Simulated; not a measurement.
Values are calculated unless marked as measured or tabulated.
All-electron atom: At4+ in [Xe] 4f14 5d9 6s2 6p1 6d1 (not the ground configuration). Code: a radial shooting solver on a logarithmic mesh with Libxc functionals. Model: scalar-relativistic Kohn-Sham, PBE, spin-unpolarised, spherical densities, point nucleus.

Normalised radial functions P(r) = r R(r), r in bohr:

r,5s,6s,7s
0.002061,0.1737,0.0761,0.0398
0.003279,0.2182,0.0956,0.0500
0.005256,0.2494,0.1093,0.0571
0.00836,0.2338,0.1024,0.0535
0.0134,0.1224,0.0535,0.0280
0.02132,-0.1055,-0.0464,-0.0243
0.03417,-0.3513,-0.1539,-0.0805
0.05435,-0.2880,-0.1253,-0.0654
0.08713,0.2688,0.1194,0.0626
0.1386,0.4962,0.2136,0.1113
0.2222,-0.4369,-0.2003,-0.1056
0.3533,-0.5618,-0.2085,-0.1050
0.5665,1.0004,0.4587,0.2401
0.9009,1.1802,0.0498,-0.0156
1.444,0.2915,-0.8651,-0.3904
2.297,0.0153,-0.6176,0.2227
3.683,0.0001,-0.1008,0.6450
5.857,0.0000,-0.0026,0.1981
9.39,0.0000,0.0000,0.0070

5s: eigenvalue -238.05 eV, 4 radial nodes at r = 0.0176, 0.0716, 0.185, 0.425 bohr, <r> = 0.786 bohr, 90 % of the charge inside 1.11 bohr. 6s: eigenvalue -62.507 eV, 5 radial nodes at r = 0.0176, 0.0714, 0.184, 0.410, 0.921 bohr, <r> = 1.76 bohr, 90 % of the charge inside 2.49 bohr. 7s (empty): eigenvalue -26.237 eV, 6 radial nodes at r = 0.0176, 0.0714, 0.183, 0.407, 0.890, 2.04 bohr, <r> = 3.54 bohr, 90 % of the charge inside 4.93 bohr.

The run behind this took 0.21 s (wall time) on one thread (processor not recorded).
